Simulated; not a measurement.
All-electron atom: Li2+ in 1s1.

Calculated with a radial shooting solver on a logarithmic mesh with Libxc functionals: non-relativistic Kohn-Sham, exchange-only B88, spin-polarised, spherical densities, point nucleus; open shells are filled with parallel spins first.

Energy parts (eV):
| part | energy |
|---|---|
| total | -122.244 |
| kinetic | 122.244 |
| electron-nucleus | -244.678 |
| Hartree | 25.379 |
| exchange | -25.188 |

Orbitals (lengths in bohr, moments of r in powers of bohr):
orbital  occ.  eigenvalue (eV)   <r^2>     <r>
1s up       1        -103.5967  0.3407  0.5039

The highest occupied level is 1s up at -103.60 eV. Spin moment in Bohr magnetons: 1. The spin density at the nucleus is 8.745 e/bohr^3 (1s 8.745), a Fermi contact field of 458 T. The density falls to 0.001 e/bohr^3 at r = 1.53 bohr. Virial ratio -V/T = 2.00000.

Timing: the calculation behind this took 0.05 s (wall time) on one thread (processor not recorded).
